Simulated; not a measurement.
# Ligand exchange: C2H5BrSn + C2H7NSi → C2H7NSn + C2H5BrSi

Species: C2H5BrSn `C[CH2][Sn][Br]`, singlet; C2H7NSi `C=C[SiH2]N`, singlet; C2H7NSn `C[CH2][Sn][NH2]`, singlet; C2H5BrSi `C=C[SiH2]Br`, singlet. The partners trade Br for NH2: Sn–Br and Si–NH2 bonds give way to Sn–NH2 and Si–Br.

Shapes, held fixed at every level: PBE0-D4/def2-TZVP. Flexible molecules stand in one conformer, not always the lowest. Programs: an electronic-structure code. The zero-point and thermal change to 298 K, harmonic and unscaled (PBE0-D4/def2-TZVP), is -0.9 kJ/mol.

```json
{"level": "SPW92/def2-TZVPP", "kind": "LDA", "ΔH(298 K) (kJ/mol)": "+56.0", "less CCSD(T)/def2-TZVPP": "+1.8", "core time (sum over the molecules)": "26 s"}
{"level": "r2SCAN-D4/def2-TZVPP", "kind": "meta-GGA", "ΔH(298 K) (kJ/mol)": "+58.4", "less CCSD(T)/def2-TZVPP": "+4.2", "core time (sum over the molecules)": "1.8 min"}
{"level": "PBE0-D4/def2-TZVPP", "kind": "global hybrid", "ΔH(298 K) (kJ/mol)": "+61.3", "less CCSD(T)/def2-TZVPP": "+7.1", "core time (sum over the molecules)": "66 s"}
{"level": "r2SCAN0-D4/def2-TZVPP", "kind": "global hybrid", "ΔH(298 K) (kJ/mol)": "+63.7", "less CCSD(T)/def2-TZVPP": "+9.5", "core time (sum over the molecules)": "1.9 min"}
{"level": "B2PLYP/def2-TZVPP", "kind": "double hybrid", "ΔH(298 K) (kJ/mol)": "+59.5", "less CCSD(T)/def2-TZVPP": "+5.3", "core time (sum over the molecules)": "2.1 min"}
{"level": "MP2/def2-TZVPP", "kind": "perturbation theory", "ΔH(298 K) (kJ/mol)": "+53.4", "less CCSD(T)/def2-TZVPP": "-0.8", "core time (sum over the molecules)": "–"}
{"level": "CCSD/def2-TZVPP", "kind": "coupled cluster or CI", "ΔH(298 K) (kJ/mol)": "+57.9", "less CCSD(T)/def2-TZVPP": "+3.7", "core time (sum over the molecules)": "–"}
{"level": "CCSD(T)/def2-TZVPP", "kind": "coupled cluster or CI", "ΔH(298 K) (kJ/mol)": "+54.2", "less CCSD(T)/def2-TZVPP": "0.0", "core time (sum over the molecules)": "56 min"}
```

The highest level, CCSD(T)/def2-TZVPP, gives ΔH(298 K) = +54.2 kJ/mol; the levels span +53.4 to +63.7. The column of differences is taken from that level and isn't an error. No measured value is set beside it here. For atoms past krypton def2 sets carry core potentials with scalar relativity. Relativity is left out for Br. Outer-core shells of Br, Sn are correlated, in sets that cover them unevenly. Core time is wall time times threads, on shared x86 and Arm servers, and rough.

Timing: 28 timed runs behind this (inputs of 9 to 11 atoms) took 1.3 s to 5.3 min of wall time each (median 4.8 s), on 2 to 4 threads of various Arm Neoverse and Intel Xeon processors (where recorded). For example: PBE0-D4/def2-TZVPP single point (4 runs), 1.8 to 6.5 s each; r2SCAN-D4/def2-TZVPP single point (4 runs), 2.5 to 12 s each; r2SCAN0-D4/def2-TZVPP single point (4 runs), 2.6 to 12 s each; PBE0-D4/def2-TZVP vibrational analysis (4 runs), 80 s to 5.3 min each; CCSD(T)/def2-TZVPP single point (4 runs), 54 s to 3.6 min each. This isn't a like-for-like benchmark. Some hosts were shared with other jobs. The program was a development build.
